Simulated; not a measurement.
Two members of one family (Series Nb(S)X3), computed with an electronic-structure code in the gas phase; def2 core potentials for Nb, no spin–orbit coupling. A negative affinity means that the extra electron isn't bound at that geometry and level; within about 0.2 eV of zero the sign isn't settled. Binding counts from free atoms in the multiplicity of their measured ground term, without zero-point energy. Sets without diffuse functions give affinities that are too small. Names give formal oxidation states. A dash marks a value that wasn't run or was left out as unsound. The structures are stationary points that may keep the symmetry of their start. Remarks come from the PBE and PBE0 runs and from stability tests at other levels; not every state was tested. A HOMO above zero means that the electron is unbound at that level and held by the basis, or that self-interaction error raises the level; the energy of removing that electron tells which. HOMO above LUMO (over both spins in singlets and doublets, within one spin in higher multiplets; at PBE or PBE0), or a gap under 0.15 eV within one spin, warns that the state may not be the lowest or that an electron is smeared out.

First: NbS(OEt)3 (singlet, charge 0, PBE-D4/def2-SVP geometry).

```xyz
26

Nb    0.058   -0.226    0.138
S    -0.307    1.669   -0.887
O     0.468    0.124    1.947
C     0.705    1.081    2.964
C    -0.424    2.097    3.069
H     0.829    0.528    3.922
H     1.672    1.594    2.756
H    -0.204    2.837    3.866
H    -0.550    2.639    2.109
H    -1.382    1.597    3.315
O     1.507   -1.109   -0.691
C     2.460   -1.165   -1.738
C     3.199    0.152   -1.915
H     3.170   -1.990   -1.499
H     1.937   -1.450   -2.680
H     3.924    0.078   -2.751
H     2.486    0.973   -2.138
H     3.758    0.418   -0.994
O    -1.497   -1.292    0.024
C    -2.849   -1.412   -0.381
C    -3.042   -1.050   -1.847
H    -3.163   -2.463   -0.189
H    -3.477   -0.759    0.267
H    -4.110   -1.142   -2.130
H    -2.717   -0.006   -2.035
H    -2.450   -1.723   -2.500
```

```csv
level,HOMO (eV),LUMO (eV),gap (eV),vertical EA (eV),vertical triplet (eV),binding per atom (eV)
PBE-D4/def2-SVP,-5.92,-1.86,4.06,–,–,4.42
PBE-D4/def2-TZVP,-5.99,-2.02,3.97,-0.45,3.74,4.36
r2SCAN-D4/def2-TZVP,-6.25,-1.94,4.31,–,3.68,4.26
PBE0-D4/def2-SVP,-7.13,-1.17,5.96,–,–,4.30
PBE0-D4/def2-TZVP,-7.15,-1.29,5.86,-0.18,3.47,4.25
```

Metal–donor distances: 1 × S 2.19 Å, 3 × O 1.89 Å. Remarks: HOMO above zero (-1 doublet), gap within one spin near zero at PBE or PBE0 (-1 doublet).

Second: NbS(OiPr)3 (singlet, charge 0, PBE-D4/def2-SVP geometry).

Cartesian coordinates in Å:
```
Nb -0.2709 -0.2203 0.1024
S 1.1068 1.3421 -0.5699
O -1.4487 -0.6654 -1.3072
C -1.7691 -0.4389 -2.6829
C -0.5868 -0.8428 -3.5607
C -2.1920 1.0145 -2.8807
H -2.6349 -1.1066 -2.9031
H 0.2904 -0.2008 -3.3385
H -0.8390 -0.7350 -4.6349
H -0.3047 -1.8989 -3.3766
H -3.0479 1.2664 -2.2235
H -1.3482 1.6928 -2.6367
H -2.4961 1.1952 -3.9312
O -1.2587 0.4097 1.5851
C -1.4305 1.4891 2.5083
C -1.8928 2.7378 1.7612
C -0.1393 1.7056 3.2953
H -2.2345 1.1614 3.2077
H -1.1133 3.0604 1.0402
H -2.0836 3.5701 2.4686
H -2.8284 2.5357 1.2026
H 0.1668 0.7725 3.8098
H 0.6773 2.0134 2.6086
H -0.2723 2.4971 4.0599
O 0.7268 -1.7442 0.6041
C 2.0371 -2.3049 0.7224
C 2.8600 -1.4903 1.7181
C 2.6855 -2.3944 -0.6574
H 1.8884 -3.3340 1.1241
H 2.9945 -0.4551 1.3431
H 3.8593 -1.9449 1.8675
H 2.3489 -1.4438 2.7012
H 2.0533 -2.9851 -1.3495
H 2.8172 -1.3777 -1.0828
H 3.6796 -2.8808 -0.5942
```

Q: Estimate the same table for the second.

A: 
```
              level  HOMO (eV)  LUMO (eV)  gap (eV)  vertical EA (eV)  vertical triplet (eV)  binding per atom (eV)
    PBE-D4/def2-SVP      -5.92      -1.90      4.02                 –                      –                   4.43
   PBE-D4/def2-TZVP      -5.98      -2.03      3.95             -0.37                   3.71                   4.37
r2SCAN-D4/def2-TZVP      -6.23      -1.95      4.28                 –                   3.66                   4.28
   PBE0-D4/def2-SVP      -7.13      -1.21      5.92                 –                      –                   4.33
  PBE0-D4/def2-TZVP      -7.14      -1.30      5.84             -0.09                   3.46                   4.28
```

Metal–donor distances: 1 × S 2.19 Å, 3 × O 1.89 Å. Remarks: HOMO above zero (-1 doublet), gap within one spin near zero at PBE or PBE0 (-1 doublet).

Wall times with 26 to 35 atoms in the input: PBE-D4/def2-SVP single point (2 runs), 3.8 to 10 s each; PBE0-D4/def2-SVP single point (2 runs), 6 to 10 s each; PBE-D4/def2-TZVP single point (6 runs), 7 to 20 s each; PBE0-D4/def2-TZVP single point (8 runs), 5.5 to 23 s each; r2SCAN-D4/def2-TZVP single point (4 runs), 6.5 to 20 s each; PBE-D4/def2-SVP relaxation (2 runs), 22 to 44 s each. They ran on one NVIDIA H100 GPU, with 2 threads of AMD EPYC 7R13. Launch command of the longest: `dft run in.yaml --threads 2 --pin off --events-out ev --progress --plain --max-ram 32768MiB --backend cuda --devices 0, --max-vram 18GiB`. This isn't a like-for-like benchmark. The hosts and some GPUs were shared, so the times are rough. The program was a development build.
